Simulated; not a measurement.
Consider the redistribution: `[Cl][Ga]([Cl])[Br]` + `CO[SiH](O)S` → `[OH][Ga]([Cl])[Br]` + `CO[SiH](S)Cl`.

Gas-phase electronic energies from the program, PBE0-D4/def2-TZVP geometries. CBS: MP2 limit from def2 TZ/QZ plus the TZ coupled-cluster correction, frozen cores. For Br, Ga outer-core shells are correlated without core-valence functions, which leaves a few kJ/mol of doubt a bond. Scalar relativity is left out up to krypton. Each species was taken in one conformer, which may not be the lowest.

```tsv
level	ΔE (kJ/mol)
CCSD(T)/def2-TZVPP	59.2
CCSD/CBS(def2)	61.1
```

(1) What does CCSD(T)/CBS give? (Estimate.)

Largest T1 diagnostic among the species: 0.011.

Results:

(1) Computed: +58.3 kJ/mol. The listed levels differ from it by 0.9, 2.8 kJ/mol.

From PBE to PBE0 (25 % exact exchange), in def2-TZVPP and without D4, ΔE moves by +6.8 kJ/mol. In def2-TZVPP, CCSD(T) changes the Hartree–Fock value by −17.9 kJ/mol (the triples alone add −2.8 kJ/mol) and MP2 changes it by −21.1 kJ/mol.

CCSD(T)/CBS has its own doubt, a few kJ/mol and more with outer-core shells, so smaller differences from it don't rank the levels.

Wall times of runs on species here: PBE0-D4/def2-TZVP vibrational analysis (3 runs), 38 s to 3.5 min each. They ran on 2 to 4 threads of AMD EPYC 7R13 (where recorded), plus one NVIDIA H100 GPU for one of the runs. Some shared hosts and GPUs; development build.
